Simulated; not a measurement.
All-electron atom: Re32+ in [Ar] 3d10 4s1 4p6 4d8 (not the ground configuration). All-electron calculation, Dirac Kohn-Sham, PBEsol, spin-unpolarised, spherical densities, finite nucleus; open shells fill j = l - 1/2 first; Fermi nuclear charge, rms radius 5.3698 fm. Program: a radial shooting solver on a logarithmic mesh with Libxc functionals.

Normalised radial functions P(r) = r R(r) (large component), r in bohr:

| r | 3d3/2 | 4d3/2 | 4f5/2 |
|---|---|---|---|
| 0.002254 | 0.0006 | 0.0004 | 0.0000 |
| 0.002865 | 0.0011 | 0.0006 | 0.0000 |
| 0.003642 | 0.0019 | 0.0011 | 0.0000 |
| 0.004668 | 0.0035 | 0.0021 | 0.0000 |
| 0.005934 | 0.0063 | 0.0038 | 0.0000 |
| 0.007543 | 0.0114 | 0.0068 | 0.0001 |
| 0.009589 | 0.0206 | 0.0124 | 0.0001 |
| 0.01229 | 0.0381 | 0.0229 | 0.0003 |
| 0.01562 | 0.0684 | 0.0410 | 0.0008 |
| 0.01986 | 0.1211 | 0.0724 | 0.0019 |
| 0.02545 | 0.2138 | 0.1273 | 0.0044 |
| 0.03235 | 0.3603 | 0.2134 | 0.0099 |
| 0.04113 | 0.5852 | 0.3436 | 0.0219 |
| 0.0527 | 0.9191 | 0.5312 | 0.0477 |
| 0.067 | 1.3383 | 0.7530 | 0.0975 |
| 0.08517 | 1.8076 | 0.9686 | 0.1894 |
| 0.1091 | 2.2366 | 1.0859 | 0.3530 |
| 0.1387 | 2.4465 | 0.9637 | 0.5982 |
| 0.1764 | 2.3246 | 0.5023 | 0.9281 |
| 0.226 | 1.8382 | -0.3032 | 1.3070 |
| 0.2873 | 1.1789 | -1.1557 | 1.5991 |
| 0.3653 | 0.5812 | -1.6943 | 1.6769 |
| 0.4681 | 0.1982 | -1.6413 | 1.4410 |
| 0.595 | 0.0460 | -1.1111 | 0.9762 |
| 0.7564 | 0.0063 | -0.5123 | 0.4890 |
| 0.9694 | 0.0004 | -0.1426 | 0.1598 |
| 1.232 | 0.0000 | -0.0232 | 0.0325 |

3d3/2: eigenvalue -3145.0 eV, 0 radial nodes, <r> = 0.175 bohr, 90 % of the charge inside 0.272 bohr. 4d3/2: eigenvalue -1344.0 eV, 1 radial node at r = 0.208 bohr, <r> = 0.424 bohr, 90 % of the charge inside 0.620 bohr. 4f5/2 (empty): eigenvalue -1127.3 eV, 0 radial nodes, <r> = 0.404 bohr, 90 % of the charge inside 0.605 bohr.

The run behind this took 0.1 s of wall time on one thread (processor not recorded).
